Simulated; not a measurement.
The same ligand exchange along the group Mg, Zn, Cd.

Gas-phase electronic energies from the program, PBE0-D4/def2-TZVP geometries. CBS: MP2 limit from def2 TZ/QZ plus the TZ coupled-cluster correction, frozen cores. This one scheme is used for every species. Functionals use def2-TZVPP. Elements past krypton have def2 core potentials. For Cd, Mg outer-core shells are correlated without core-valence functions, which leaves a few kJ/mol of doubt a bond. Scalar relativity is left out up to krypton. One conformer a species, not always the lowest.

```csv
reaction,CCSD(T)/CBS(def2) (kJ/mol)
`C[CH2][Mg][OH]` + H₂S → `[OH][Mg][SH]` + `CC`,-162
`C[CH2][Zn][OH]` + H₂S → `[OH][Zn][SH]` + `CC`,-120
`C[CH2][Cd][OH]` + H₂S → `[OH][Cd][SH]` + `CC`,?
```

Problem. Fill in the missing values. (An estimate is asked.)

Solution. The calculation gave: `C[CH2][Cd][OH]` + H₂S → `[OH][Cd][SH]` + `CC`: -116.5 kJ/mol.

Largest T1 diagnostic: 0.016, for `[OH][Zn][SH]`.

Wall-clock times of runs on species here: PBE0-D4/def2-TZVP vibrational analysis (8 runs), 2.9 s to 2.2 min each. They ran on 2 to 4 threads of various AMD EPYC, Arm Neoverse and Intel Xeon processors (where recorded). Some shared hosts; development build.
